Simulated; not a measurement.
Starting geometry of a relaxation: GeFCl3, start shape: square planar, trans Cl/Cl, Cl/F.

```xyz
5

Ge     0.0953     0.0000     0.0000
F      1.9685     0.0000     0.0000
Cl     0.0953     2.3495     0.0000
Cl    -2.2543     0.0000     0.0000
Cl     0.0953    -2.3495     0.0000
```
Charge 0, spin multiplicity 1.

Q: What does the optimisation end at, by PBE0/def2-TZVP, restricted as run?

A: After 6 energy evaluations the energy has fallen by 22.7 kcal/mol and the intended bonds are there, in a shape that is square planar, trans Cl/Cl, Cl/F. The end point (C2v): first-order saddle, 134i cm⁻¹. The lowest imaginary mode moves mainly F2, Cl3, Cl5. The symmetry of the start probably held the run here.
Followed downhill from there, the structure relaxes by a further 49.8 kcal/mol and now the bonds are those of the previous point, in a shape that is tetrahedral (now against before: Cl–Ge 2.11 against 2.15/2.17 Å; sorted bond angles differing by up to 72°). The end point (C3v): minimum.

Final geometry:
Bonds (Å): Ge1–F2 1.711, Ge1–Cl3 2.107, Ge1–Cl4 2.107, Ge1–Cl5 2.107; angles (°): F2–Ge1–Cl3 107.6, F2–Ge1–Cl4 107.6, F2–Ge1–Cl5 107.6, Cl3–Ge1–Cl4 111.3, Cl3–Ge1–Cl5 111.3, Cl4–Ge1–Cl5 111.3.

Bonds are judged by distance (1.2 times the sum of covalent radii, 1.32 for bridging hydrogen, 1.5 where pieces are held stiffly; atoms across a flat four-ring of two O, N, S or halogen bridges, and doubly bridged s-block atoms, are not joined).
